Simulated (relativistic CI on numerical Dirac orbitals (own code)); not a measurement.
## One change at a time: Cm LXI

Base calculation: Dirac-Coulomb-Breit CI, separate exchange-only KLI orbitals for each configuration, QED by a radiative potential, unscaled Slater integrals.

Configuration list (outside the closed core [Ar] 3d10): 4s2.4p6, 4s2.4p5.4d, 4s2.4p5.4f, 4s.4p6.4d, 4s.4p6.4f, 4p6.4d.4f, 4s2.4p5.5s, 4p6.4d2, 4p5.4d3, 4p5.4d2.4f, 4p5.4d2.5s, 4p6.4f2, 4p5.4d.4f2, 4p5.4f3, 4p5.4f2.5s. Double excitations out of closed p, d and f shells are left out; levels of such configurations are missing from the list, as are those of other unlisted configurations, and high levels can miss mixing partners.

The lowest level and the first level of each name with at least 55 % of one term (blank where a level has no safe partner in the second run):

```tsv
Level	Base (eV)	Shift (eV)
4s2.4p6 1S_0	0.000	0.000
4s2.4p5.4d 3P°_0	228.733	+0.901
4s2.4p5.4d 3P°_1	237.296	+1.080
4s2.4p5.4d 3F°_3	239.770	+1.217
4s2.4p5.4d 3F°_4	310.616	+2.581
4s2.4p5.4d 3D°_3	322.154	+2.406
4s2.4p5.4d 1P°_1	347.930	+2.367
4s2.4p5.4f 3D_1	589.997	+3.126
4s2.4p5.4f 3D_2	598.632	+3.322
4s2.4p5.4d 3F°_2	618.034	+4.913
4s2.4p5.4f 3G_5	618.669	+4.351
4s2.4p5.4f 3F_4	628.668	+4.174
4s2.4p5.4f 1D_2	629.784	+3.996
4s.4p6.4d 3D_1	805.490	+1.710
```

At this charge energies of transitions that change n are usually good to better than 1 %, and those within a shell (Δn = 0) to a few per cent.

One thing was changed in a second run, which moved the levels as shown. Which?
A. only the first 3 configurations
B. QED terms removed
C. Breit term removed
D. configuration mixing switched off

C. Breit term removed. The Breit term mainly narrows fine-structure intervals, so removing it widens them.

LS names give the leading component of a level, which can be under half, so a name can repeat, a term be missing and a line seem to break the LS rules.

Time and hardware: of two timed runs behind this, the shorter took 0.91 s of wall time and the longer 1.3 s, on one thread of Arm Neoverse V1. The hosts were shared, so the times are rough.
